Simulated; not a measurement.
Results of a calculation; reference values are marked as such.
Cd3+, configuration [Ar] 3d10 4s2 4p5.75 4d9 5d0.25 (fractional occupations, a model configuration). Level of theory: Dirac Kohn-Sham, HCTH/407, spin-unpolarised, spherical densities, finite nucleus; open shells fill j = l - 1/2 first; Fermi nuclear charge, rms radius 4.6087 fm (a radial shooting solver on a logarithmic mesh with Libxc functionals).

Radial electron density D(r) = 4 pi r^2 rho(r):

```
   r/bohr * D(r) (the largest magnitude, 77.7, reaches the edge; | marks zero)
 0.004607 |           *
 0.005363 |              *
 0.006194 |                 *
 0.007211 |                    *
 0.008328 |                        *
 0.009695 |                            *
   0.0112 |                                *
  0.01303 |                                    *
  0.01505 |                                       *
  0.01752 |                                          *
  0.02024 |                                           *
  0.02356 |                                           *
  0.02721 |                                          *
  0.03168 |                                       *
  0.03658 |                                      *
  0.04259 |                                     *
  0.04919 |                                      *
  0.05726 |                                         *
  0.06613 |                                              *
  0.07698 |                                                   *
  0.08891 |                                                      *
   0.1035 |                                                     *
   0.1195 |                                                 *
   0.1392 |                                           *
   0.1607 |                                      *
   0.1871 |                                     *
   0.2161 |                                       *
   0.2515 |                                           *
   0.2905 |                                            *
   0.3382 |                                       *
   0.3906 |                               *
   0.4547 |                    *
   0.5251 |              *
   0.6113 |            *
    0.706 |            *
   0.8219 |             *
   0.9492 |             *
    1.105 |          *
    1.276 |       *
    1.486 |    *
    1.716 |  *
    1.997 |*
    2.307 |*
    2.685 *
    3.101 *
    3.611 *
     4.17 *
    4.854 *
    5.606 *
    6.526 *
    7.537 *
    8.775 *
```

D(r) has 4 maxima, at r = 0.0214, 0.0940, 0.279, 0.835 bohr, and minima at 0.0423, 0.183, 0.616 bohr, inside which lie 2.04, 11.18, 28.97 electrons.

Timing: the run behind this took 0.18 s of wall time on one thread (processor not recorded).
